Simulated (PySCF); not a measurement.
These 2 structures share the formula CH9GeOPSi. Method: PySCF, PBE0-D3(BJ)/def2-SVP geometry optimisation, gas phase. One conformer each; no zero-point energy, no entropy. No frequencies were run at this level. Point groups hold within 0.08 Å.

Task: Rank from lowest to highest electronic energy at this level (kJ/mol).
A. `[CH3:1][SiH2:2][O:3][GeH2:4][PH2:5]` with C1–Si2–O3–Ge4 -57°, Si2–O3–Ge4–P5 -55°, O3–Ge4–P5–H 53° and -41°
B. `[CH3:1][O:2][GeH2:3][SiH2:4][PH2:5]` with C1–O2–Ge3–Si4 66°, O2–Ge3–Si4–P5 -173°, Ge3–Si4–P5–H -165° and -72°

Result: A (0.0), B (164.2).

As drawn, the lower has an Si–O bond and an Si–C bond, which the higher lacks.

```csv
SMILES,E (Eh),E rel (kJ/mol),dipole (D),point group,"A, B, C (MHz)"
C[SiH2][O][GeH2][PH2],-2825.47504,0.0,1.02,C1,"3023, 1030, 906.0"
C[O][GeH2][SiH2]P,-2825.41250,164.2,0.97,C1,"4495, 848.6, 759.4"
```

Timing: of two timed runs behind this (PBE0-D3(BJ)/def2-SVP geometry optimisation; inputs of 14 atoms), the shorter needed 82 s of wall time and the longer 4.2 min, on one thread (processor not recorded).
